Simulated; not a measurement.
The numbers below are computed, except where a source is named.
Species: the gallium ion Ga+. Configuration: [Ar] 3d10 4s2 (the NIST ground configuration). Code: a radial shooting solver on a logarithmic mesh with Libxc functionals. Model: scalar-relativistic Kohn-Sham, PBEsol, spin-polarised, spherical densities, point nucleus.

Normalised radial functions P(r) = r R(r), r in bohr:

r              3s      3d
0.005388   0.1973  0.0001
0.008039   0.2666  0.0002
0.01199    0.3434  0.0006
0.01803    0.4100  0.0019
0.0269     0.4233  0.0056
0.04014    0.3222  0.0162
0.05987    0.0470  0.0444
0.08932   -0.3769  0.1125
0.1333    -0.7193  0.2561
0.1988    -0.5633  0.5042
0.2966     0.2708  0.8226
0.4424     1.1917  1.0649
0.66       1.3114  1.0543
0.9925     0.7000  0.7867
1.481      0.1843  0.4460
2.209      0.0198  0.1820
3.295      0.0006  0.0457
4.916      0.0000  0.0055
7.334      0.0000  0.0002

3s: eigenvalue -156.09 eV, 2 radial nodes at r = 0.0629, 0.267 bohr, <r> = 0.652 bohr, 90 % of the charge inside 0.977 bohr. 3d: eigenvalue -27.458 eV, 0 radial nodes, <r> = 0.808 bohr, 90 % of the charge inside 1.39 bohr.

The run behind this took 0.16 s (wall time) on one thread of Arm Neoverse V2. The host was shared, so the time is rough.
